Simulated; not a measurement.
The numbers below are computed, except where a source is named.
Cn, 112 electrons, occupied as [Rn] 5f14 6d10 7s2 (a chosen configuration; the ground configuration is not known). Level of theory: Dirac Kohn-Sham, LDA (Slater exchange, Perdew-Wang correlation), spin-unpolarised, spherical densities, finite nucleus; Fermi nuclear charge, rms radius 6.07 fm (estimated from 0.836 A^(1/3) + 0.57 fm) (a radial shooting solver on a logarithmic mesh with Libxc functionals).

Radial electron density D(r) = 4 pi r^2 rho(r):

r (bohr),D(r) (e/bohr)
0.002839,168.3
0.003973,193.9
0.00556,204.1
0.00778,194.7
0.01089,175.4
0.01523,172.1
0.02132,200.4
0.02983,226.7
0.04174,206.2
0.05841,190.4
0.08174,227.4
0.1153,199.0
0.1613,161.3
0.2258,177.7
0.3159,102.1
0.4421,74.19
0.6186,63.46
0.8657,33.94
1.211,18.49
1.695,9.443
2.372,3.848
3.319,1.026
4.645,0.1396
6.5,0.007431
9.096,0.0001153

D(r) has 5 maxima, at r = 0.00560, 0.0308, 0.0893, 0.210, 0.483 bohr, and minima at 0.0134, 0.0539, 0.154, 0.415 bohr, inside which lie 2.25, 10.52, 30.34, 63.64 electrons.

Timing: the run behind this took 0.3 s of wall time on one thread (processor not recorded).
